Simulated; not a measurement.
Reactions of `COBO`.

Gas-phase electronic energies from the program, PBE0-D4/def2-TZVP geometries. CBS: MP2 limit from def2 TZ/QZ plus the TZ coupled-cluster correction, frozen cores. This one scheme is used for every species, atoms too. Double bonds are as drawn, so ΔE can hold a change between cis and trans. Functionals use def2-TZVPP. Open shells (•) are unrestricted, without spin–orbit coupling. Spin–orbit coupling would lower the free atoms: a little for B, C, O. Bonds to Br, Ge are less sure, by a few kJ/mol each and by 10 to 20 or more in all where they break to atoms, as the def2 sets lack core-valence functions. Scalar relativity is left out up to krypton. One conformer a species, not always the lowest. Close contacts that the SMILES don't draw, and that count in the energies: N···B 1.92 Å in `B/C=N\BO`.

```json
{"reaction": "`COBO` + H₂S → `COBS` + H₂O", "PBE-D4 (kcal/mol)": "13.0", "r2SCAN-D4 (kcal/mol)": "14.6", "B2PLYP (kcal/mol)": "15.7", "ωB97X-V (kcal/mol)": "15.2", "CCSD(T)/CBS(def2) (kcal/mol)": "13.9"}
{"reaction": "`COBO` + `[CH3]`• → `CO[B]O`• + CH₄", "PBE-D4 (kcal/mol)": "-3.1", "r2SCAN-D4 (kcal/mol)": "-0.3", "B2PLYP (kcal/mol)": "0.6", "ωB97X-V (kcal/mol)": "1.0", "CCSD(T)/CBS(def2) (kcal/mol)": "1.0"}
{"reaction": "`COBO` + HBr → `COBBr` + H₂O", "PBE-D4 (kcal/mol)": "11.6", "r2SCAN-D4 (kcal/mol)": "12.6", "B2PLYP (kcal/mol)": "13.0", "ωB97X-V (kcal/mol)": "12.8", "CCSD(T)/CBS(def2) (kcal/mol)": "10.9"}
{"reaction": "`COBO` + `BB(C)CCl` → `OBCCl` + `BB(C)OC`", "PBE-D4 (kcal/mol)": "0.0", "r2SCAN-D4 (kcal/mol)": "0.9", "B2PLYP (kcal/mol)": "0.2", "ωB97X-V (kcal/mol)": "0.3", "CCSD(T)/CBS(def2) (kcal/mol)": "0.0"}
{"reaction": "`COBO` + `B/C=N/C` → `B/C=N\\BO` + dimethyl ether", "PBE-D4 (kcal/mol)": "18.3", "r2SCAN-D4 (kcal/mol)": "19.9", "B2PLYP (kcal/mol)": "23.5", "ωB97X-V (kcal/mol)": "23.0", "CCSD(T)/CBS(def2) (kcal/mol)": "23.4"}
{"reaction": "`COBO` + `[OH][GeH2][O][SiH3]` → `COB(O)O` + `[SiH3][O][GeH3]`", "PBE-D4 (kcal/mol)": "-17.7", "r2SCAN-D4 (kcal/mol)": "-18.9", "B2PLYP (kcal/mol)": "-17.7", "ωB97X-V (kcal/mol)": "-18.0", "CCSD(T)/CBS(def2) (kcal/mol)": "-18.0"}
{"reaction": "`COBO` + H• → `CO[B]O`• + H₂", "PBE-D4 (kcal/mol)": "2.6", "r2SCAN-D4 (kcal/mol)": "0.0", "B2PLYP (kcal/mol)": "3.1", "ωB97X-V (kcal/mol)": "5.7", "CCSD(T)/CBS(def2) (kcal/mol)": "3.7"}
{"reaction": "`COBO` → B• + C• + 5 H• + 2 O•", "PBE-D4 (kcal/mol)": "885.8", "r2SCAN-D4 (kcal/mol)": "871.9", "B2PLYP (kcal/mol)": "862.8", "ωB97X-V (kcal/mol)": "868.3", "CCSD(T)/CBS(def2) (kcal/mol)": "868.3"}
{"reaction": "`COBO` + `C[SiH3]` → `OBC[SiH3]` + CH₃OH", "PBE-D4 (kcal/mol)": "28.8", "r2SCAN-D4 (kcal/mol)": "30.4", "B2PLYP (kcal/mol)": "31.3", "ωB97X-V (kcal/mol)": "30.0", "CCSD(T)/CBS(def2) (kcal/mol)": "29.5"}
{"reaction": "`COBO` + HCl → `OBCl` + CH₃OH", "PBE-D4 (kcal/mol)": "9.3", "r2SCAN-D4 (kcal/mol)": "10.1", "B2PLYP (kcal/mol)": "10.8", "ωB97X-V (kcal/mol)": "10.4", "CCSD(T)/CBS(def2) (kcal/mol)": "10.5"}
```

Largest T1 diagnostic: 0.016, for `B/C=N\BO`.

Wall-clock times of runs on species here (2 to 13 atoms): PBE0-D4/def2-TZVPP single point (24 runs), 0.05 to 4.5 s each on 2 to 4 threads; PBE-D4/def2-TZVPP single point (24 runs), 0.1 to 5 s each on 2 to 4 threads; r2SCAN-D4/def2-TZVPP single point (24 runs), 0.2 to 8 s each on 2 to 4 threads; PBE0-D4/def2-TZVP relaxation (24 runs), 0.15 s to 2.3 min each on 2 to 4 threads; CCSD(T)/def2-TZVPP single point (24 runs), 0.1 s to 4.8 min each on 2 to 4 threads, plus one NVIDIA H100 GPU for one of the runs; PBE0-D4/def2-TZVP vibrational analysis (21 runs), 0.15 s to 3.4 min each on 2 to 4 threads. They ran on various AMD EPYC, Arm Neoverse and Intel Xeon processors (where recorded). Some hosts and some GPUs were shared with other jobs. The program was a development build.
